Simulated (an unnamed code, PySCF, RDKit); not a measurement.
Pair of molecules: GeH4 (SMILES [GeH4]) (first 5 atoms) with CH4S (SMILES CS); geometry from B3LYP-D3(BJ)/def2-TZVP.
(charge 0, multiplicity 1):
```xyz
11

Ge     0.000     0.134     0.162
H     -1.524     0.285     0.226
H      0.418    -1.236     0.716
H      0.681     1.245     0.973
H      0.460     0.232    -1.305
C      1.059    -0.298     3.992
S     -0.752    -0.226     3.809
H      1.529    -0.697     3.095
H      1.389     0.729     4.133
H      1.344    -0.884     4.863
H     -0.954    -1.540     3.623
```

Counterpoise-corrected where a basis set is named; no monomer relaxation. Rows marked so take none. RDKit's UFF carries no charges.

Frozen-core correlation. Filled d and f shells under p-block atoms count as core. CBS: X⁻³ extrapolation of the correlation energy, Hartree–Fock from the larger set. Rows in 6-31G* carry no dispersion term and start afresh at each structure (6-31G* with six Cartesian d functions); the Pople sets are all-electron and without relativity.

Codes used: unnamed code (Gaussian basis) for Hartree–Fock, density functionals and correlated methods; PySCF for 6-31G* rows, M06-2X; RDKit for the force fields. Each number belongs to the level named beside it.

```json
[
 {"level": "UFF", "interaction energy (meV)": "-55.5"},
 {"level": "HF/6-31G* (no counterpoise)", "interaction energy (meV)": "31.0"},
 {"level": "PBE/def2-TZVPPD", "interaction energy (meV)": "-27.2"},
 {"level": "B97M-V/def2-TZVPPD", "interaction energy (meV)": "-88.2"},
 {"level": "B3LYP/6-31G* (no counterpoise)", "interaction energy (meV)": "11.8"},
 {"level": "PBE0/def2-TZVPPD", "interaction energy (meV)": "-27.5"},
 {"level": "M06-2X/def2-TZVPPD", "interaction energy (meV)": "-104.3"},
 {"level": "MP2/CBS(def2-TZVPPD, def2-QZVPPD)", "interaction energy (meV)": "?"},
 {"level": "MP2/CBS(def2-TZVPPD, def2-QZVPPD) + ΔCCSD(T)/def2-SVPD", "interaction energy (meV)": "?"}
]
```

**Question.** Some entries are withheld; supply them.

**Answer.** 
- MP2/CBS(def2-TZVPPD, def2-QZVPPD), interaction energy (meV): -90.8
- MP2/CBS(def2-TZVPPD, def2-QZVPPD) + ΔCCSD(T)/def2-SVPD, interaction energy (meV): -85.4

The unnamed code is a first-principles code.
